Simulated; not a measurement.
Numerical settings for neutral francium, [Rn] 7s1. Calculated with a radial shooting solver on a logarithmic mesh with Libxc functionals: Dirac Kohn-Sham, PBE, spin-unpolarised, spherical densities, point nucleus. The defaults (mesh step 0.008 in ln r, mesh end at 40 bohr or more with all orbitals vanishing there, Anderson mixing 0.5 over 9 steps, residual threshold near 1e-9 with the energy settled to 1e-9 hartree or 1e-11 of itself, here a cap of 93 iterations) give E = -24328.753 hartree and 7s1/2 at -2.172 eV in 15 iterations. Run on one thread of a shared host, so times are rough (Arm Neoverse V1): 0.22 s of CPU time, 0.22 s wall, 15 iterations on 2728 mesh points. Changes against that run (0 stands for a change within the tolerance of the run):

setting,iterations,converged,E (mhartree),e(7s1/2) (meV),CPU (s)
mesh step in ln r 0.02,15,yes,+0.00161,0,0.1
mesh step in ln r 0.005,15,yes,0,0,0.35
mesh step in ln r 0.08,2,no,diverged,-,0.06
mesh end (bohr) 2,13,level above zero,+3.12e+04,+2.88e+05,0.16
mesh end (bohr) 12,15,yes,+1.91,+129,0.22
residual threshold 0.1,9,yes,0,+0.356,0.17
residual threshold 1e-13,26,yes,0,0,0.3
mixing 0.01,23,yes,0,0,0.32
"linear mixing, mixing 1",93,no,+5.37e+05,-8.96e+05,5.7
"linear mixing, mixing 0.2",89,yes,0,0,0.9
mixing history 20,21,yes,0,0,0.28
iteration cap 3,3,no,+15.2,-391,0.07

Settled on a wrong energy, with an occupied level pushed above zero by the early mesh end: mesh end (bohr) 2 (+31.2 hartree). Apart from these: settings that end as converged yet miss the energy by more than 1 mhartree: mesh end (bohr) 12 (+0.00191 hartree). A mesh that ends early acts as a hard wall.
